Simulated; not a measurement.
C4H4, SMILES `C1=CC=C1` (charge 0, multiplicity 1).

Cartesian coordinates (Å):
SMILES: C1=CC=C1
```xyz
8

C     -0.3385    -0.9741     0.0042
C     -1.0172     0.1694     0.0057
C      0.3385     0.9741    -0.0035
C      1.0172    -0.1694    -0.0064
H     -0.6035    -2.0205     0.0079
H     -2.0627     0.4380     0.0115
H      0.6035     2.0205    -0.0067
H      2.0627    -0.4380    -0.0127
```
Charge 0, spin multiplicity 1.

Problem. Give the natural occupations of the active orbitals, the CASSCF energy and the corrected energy for frozen-core SC-NEVPT2@CASSCF(2e,2o)/cc-pVTZ // B3LYP-D3(BJ)/def2-TZVP run with an electronic-structure code.

Solution. 
The natural occupations comes out as 1.89, 0.11, the CASSCF energy is -153.7275 Ha and the corrected energy is -154.3278 Ha.
